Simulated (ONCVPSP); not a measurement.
**Scattering properties, ONCV potential for Mo**

molybdenum, optimised norm-conserving Vanderbilt (ONCV), made with ONCVPSP 4.0.1 (PBEsol, fully relativistic). Core [Ar] 3d10, reference 4s2 4p6 4d6. Waves: 4s: rc 1.15 bohr, ncon 4, nbas 7, qcut 6.5 1/bohr, 2 projectors, debl 3.1 Ha; 4p: rc 1.65 bohr, ncon 4, nbas 8, qcut 8.9 1/bohr, 2 projectors, debl 3.7 Ha; 4d: rc 2.20 bohr, ncon 4, nbas 9, qcut 7.3 1/bohr, 2 projectors, debl 3.5 Ha. Local part: polynomial inside 0.90 bohr (lpopt 5, dvloc0 3 Ha). Core correction: none.

Open shells are filled in proportion to 2j + 1.

The phase is arctan(r·R′/R) of the radial function R(r), unwrapped; energies in Ha, scanned from -4 to 5 Ha. A pole is an energy at which the radial function vanishes at the test radius. The pseudo phase is shifted by a multiple of π to meet the all-electron one at the reference energy, and phase errors are pseudo minus all-electron; the curves can meet again beyond the range given. Levels narrower than the energy grid can be missing from the lists of poles.

| channel | radius (bohr) | reference energy (Ha) | poles, all-electron | poles, pseudo | unbroken range about the reference energy with phases within 0.05 rad | phase error 1 Ha above the reference energy (rad) |
| --- | --- | --- | --- | --- | --- | --- |
| s | 1.17 | -2.28 | 2.22 | 2.21 | the whole range | -0.000 |
| p3/2 | 1.68 | -1.31 | -0.39 | -0.39 | the whole range | -0.000 |
| p1/2 | 1.68 | -1.40 | -0.55 | -0.55 | the whole range | -0.000 |
| d5/2 | 2.24 | -0.08 | 0.45, 4.74 | 0.45, 4.75 | the whole range | +0.001 |
| d3/2 | 2.24 | -0.09 | 0.43, 4.71 | 0.43, 4.72 | the whole range | +0.001 |

Phases in the p1/2 channel:

```csv
E (Ha),all-electron,pseudo
-3.98,1.200,1.200
-3.74,1.168,1.167
-3.50,1.127,1.126
-3.26,1.072,1.071
-3.02,0.994,0.994
-2.78,0.877,0.876
-2.54,0.683,0.683
-2.30,0.341,0.341
-2.06,-0.206,-0.206
-1.82,-0.753,-0.753
-1.58,-1.095,-1.095
-1.34,-1.290,-1.290
-1.10,-1.411,-1.411
-0.86,-1.494,-1.494
-0.62,-1.556,-1.556
-0.38,-1.606,-1.606
-0.14,-1.649,-1.649
0.10,-1.689,-1.689
0.34,-1.727,-1.727
0.58,-1.766,-1.766
0.82,-1.807,-1.807
1.06,-1.853,-1.853
1.30,-1.908,-1.908
1.54,-1.975,-1.975
1.78,-2.062,-2.062
2.02,-2.180,-2.180
2.26,-2.349,-2.349
2.50,-2.598,-2.598
2.74,-2.946,-2.946
2.98,-3.351,-3.352
3.22,-3.705,-3.706
3.46,-3.958,-3.959
3.70,-4.130,-4.131
3.94,-4.247,-4.249
4.18,-4.332,-4.333
4.42,-4.395,-4.397
4.66,-4.444,-4.446
4.90,-4.483,-4.485
```

The ONCVPSP run behind this took 5.2 s of wall time on one thread (processor not recorded).
